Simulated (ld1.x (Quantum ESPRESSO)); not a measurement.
**Pseudopotential generation for Hf (Z = 72): PAW, PBE, scalar-relativistic.**

Hf (Z = 72), PAW, made with ld1.x (Quantum ESPRESSO) 7.5 (PBE, scalar-relativistic). Core [Xe] 4f14, reference 5d2 6s2 6p0. Waves: 6s (bound): rcut 2.80, rcutus 4.12 bohr; 6s channel at 2.8 Ry: rcut 2.80, rcutus 4.12 bohr; 6p (bound, empty): rcut 2.40, rcutus 3.20 bohr; 6p channel at 0.25 Ry: rcut 2.40, rcutus 3.20 bohr; 5d (bound): rcut 2.00, rcutus 2.75 bohr; 5d channel at 3.55 Ry: rcut 2.00, rcutus 2.75 bohr. Local part: all-electron potential smoothed inside 2.05 bohr (lloc = -1). Core correction: a·sin(br)/r model core, default radius (ld1.x builds one for every PAW set, though the input has nlcc=.false.). Augmentation charge: PSQ, radius 1.60 bohr.

All-electron outer shells of the reference configuration (PBE, scalar-relativistic, ld1.x):

| shell | level (eV) | outermost node (bohr) | outermost maximum (bohr) |
| --- | --- | --- | --- |
| 5p | -35.57 | 0.60 | 1.16 |
| 4f | -16.83 | – | 0.45 |
| 6s | -5.11 | 1.37 | 2.89 |
| 5d | -2.69 | 0.67 | 1.69 |
| 6p | -1.40 | 1.66 | 4.05 |

(1) What does a ghost test show?

(2) Is the overlap operator S = 1 + Σ q|β⟩⟨β| positive definite (Bessel basis up to 400 Ry)?

Results:

(1) Ghost state, extra bound levels that the all-electron valence spectrum of the same l lacks: p at -8.3 eV (s not tested). A true bound ghost makes a file unfit for plane-wave use.

(2) No: its lowest eigenvalue is -0.071, in the s channel, so the generalised eigenproblem breaks down once the basis is large enough.

Test run stopped at test 1 of 7 (negative rho).

Its overlap operator is not positive definite in a basis up to 400 Ry (lowest eigenvalue s -0.07), so the file is unfit for use: the generalised eigenproblem breaks down once the basis is large enough, and its test numbers describe a broken file.

The calculation behind this took 1.9 s (wall time) on one thread (processor not recorded).
